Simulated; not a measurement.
trans-Ni(CN)2(CO)2 (NiC4N2O2). Charge 0, multiplicity 1. Geometry B3LYP-D4/def2-SVP, basis def2-TZVP.

```xyz
9

C     0.684   -0.671    1.613
C    -0.333    1.603    0.809
C    -0.683    0.672   -1.613
C     0.333   -1.603   -0.809
N     1.109   -1.088    2.613
N    -1.107    1.088   -2.614
Ni    0.000    0.000    0.000
O    -0.540    2.592    1.308
O     0.538   -2.592   -1.308
```

```csv
run,HOMO (eV),LUMO (eV)
A,-7.93,-4.68
B,-7.64,-4.75
C,-11.96,-1.62
D,-9.27,-3.86
E,-11.64,-1.68
```

LC-ωPBE has ω = 0.4 bohr⁻¹. No other spin state of charge 0 was run.

Task: The runs used LC-ωPBE, PBE, PBE0, r2SCAN, ωB97X-V. Estimate which is which.

Result: A r2SCAN (0 % exact exchange); B PBE (0 % exact exchange); C LC-ωPBE (range-separated); D PBE0 (25 % exact exchange); E ωB97X-V (range-separated). Exact exchange lowers occupied and raises empty levels; among semilocal functionals meta-GGAs tend to open the gap a little, and such runs are hard to tell apart. The gap grows from 2.89 eV (PBE) to 10.33 eV (LC-ωPBE). The restricted singlet is unstable towards broken spin symmetry in Hartree–Fock (as tested in another run); at r2SCAN-D4/def2-TZVP, PBE-D4/def2-TZVP, LC-ωPBE/def2-TZVP, PBE0-D4/def2-TZVP and others this wasn't settled.

Wall times with 9 atoms in the input: PBE-D4/def2-TZVP single point, 2.2 s; LC-wPBE/def2-TZVP single point, 2.6 s; r2SCAN-D4/def2-TZVP single point, 3.2 s; PBE0-D4/def2-TZVP single point, 3.5 s; wB97X-V/def2-TZVP single point, 7 s. They ran on 4 threads of Intel Xeon 6975P-C. Each time covers all that its run computed. The hosts were shared, so the times are rough. The program was a development build.
